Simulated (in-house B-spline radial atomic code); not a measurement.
The outermost shell (largest non-relativistic mean radius) with and without relativity; Dirac values are averaged over j. Computed with a B-spline radial code for spherical atoms: non-relativistic Hartree-Fock and Dirac-Hartree-Fock, averages of the configuration (point nuclei without relativity, finite nuclei with it).

| ion | configuration | outermost shell | radius non-relativistic (bohr) | radius Dirac (bohr) | radius change (%) | level non-relativistic (eV) | level Dirac (eV) | spin-orbit splitting (eV) |
| --- | --- | --- | --- | --- | --- | --- | --- | --- |
| Ne2+ | [He] 2s2 2p4 | 2s | 0.82785 | 0.82649 | -0.16358 | -92.883 | -93.058 | - |
| S2+ | [Ne] 3s2 3p2 | 3p | 1.7773 | 1.7765 | -0.04224 | -33.740 | -33.732 | 0.1121 |
| Sr2+ | [Ar] 3d10 4s2 4p6 | 4p | 1.5632 | 1.5548 | -0.5382 | -42.956 | -43.061 | 1.2765 |
| Ba2+ | [Kr] 4d10 5s2 5p6 | 5p | 1.9262 | 1.9028 | -1.2135 | -35.971 | -36.227 | 2.303 |
| Pr2+ | [Xe] 4f3 | 5p | 1.8013 | 1.7654 | -1.9945 | -38.755 | -39.552 | 3.0166 |
| Eu2+ | [Xe] 4f7 | 5p | 1.6781 | 1.6326 | -2.712 | -41.700 | -43.005 | 4.0739 |
| Ta2+ | [Xe] 4f14 5d3 | 5d | 1.9326 | 1.9787 | 2.3848 | -23.882 | -22.975 | 0.56005 |
| Cm2+ | [Rn] 5f8 | 6p | 1.8231 | 1.6931 | -7.1346 | -39.478 | -44.039 | 12.64 |

Time and hardware: 16 timed runs behind this took 0.03 to 2.3 s of wall time each (median 0.43 s), on one thread (processor not recorded).
